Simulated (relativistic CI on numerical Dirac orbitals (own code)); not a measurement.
## Og LXII: sensitivity of the levels to the model

Base calculation: Dirac-Coulomb-Breit CI, KLI orbitals optimised for each configuration, QED by a radiative potential, unscaled Slater integrals.

Configurations in the expansion (outside the closed core [Ar] 3d10): 4s2 4p6 4d10 4f11, 4s2 4p6 4d9 4f12, 4s2 4p6 4d8 4f13, 4s2 4p6 4d10 4f10 5s, 4s2 4p6 4d10 4f9 5s2, 4s2 4p5 4d10 4f12, 4s2 4p6 4d10 4f10 5p, 4s2 4p6 4d9 4f10 5s2, 4s2 4p4 4d10 4f13, 4s 4p6 4d10 4f12, 4s2 4p5 4d9 4f13, 4p6 4d10 4f13, 4s 4p6 4d9 4f13, 4s 4p5 4d10 4f13, 4s 4p6 4d10 4f11 5s, 4p6 4d10 4f12 5s. Levels of other configurations are missing.

Variants: (1) valence Slater integrals scaled by 0.9; (2) QED terms removed. Shifts of the energy above 4s2 4p6 4d10 4f11 4I°_15/2, in cm⁻¹, for the lowest level and the first level of each name with at least 55 % of one term (blank where a level changes its place among those of its configuration and J or its character, or is not in the variant):

```csv
Level,Base,Δ(1),Δ(2)
4s2 4p6 4d10 4f11 4I°_15/2,0,0,0
4s2 4p6 4d10 4f11 2D°_5/2,157590,-13781,-2
4s2 4p6 4d10 4f11 4I°_13/2,404238,+1885,-1352
4s2 4p6 4d10 4f11 4F°_7/2,473455,-4297,-1344
4s2 4p6 4d10 4f11 4G°_9/2,507968,-7518,-1352
4s2 4p6 4d10 4f11 2P°_1/2,531645,-9452,-1342
4s2 4p6 4d10 4f11 2I°_13/2,537038,-11538,-1348
4s2 4p6 4d10 4f11 2L°_17/2,552909,-14205,-1345
4s2 4p6 4d10 4f11 4D°_7/2,569383,-12888,-1366
4s2 4p6 4d10 4f11 2G°_7/2,672479,-24056,-1342
4s2 4p6 4d10 4f11 4I°_11/2,835623,+928,-2697
4s2 4p6 4d10 4f11 2K°_13/2,918566,-8010,-2692
4s2 4p6 4d10 4f11 2L°_15/2,956218,-12124,-2697
4s2 4p6 4d10 4f11 4D°_1/2,980348,-12280,-2700
```

At this charge energies of transitions that change n are usually good to better than 1 %, and those within a shell (Δn = 0) to a few per cent.

Ionisation energy from the two ground configurations alone: base 3992.14 eV.

LS names give the leading component of a level, which can be under half, so a name can repeat, a term be missing and a line seem to break the LS rules.

Timing: 3 timed runs behind this took 1.7 to 2 s of wall time each, on one thread (processor not recorded).
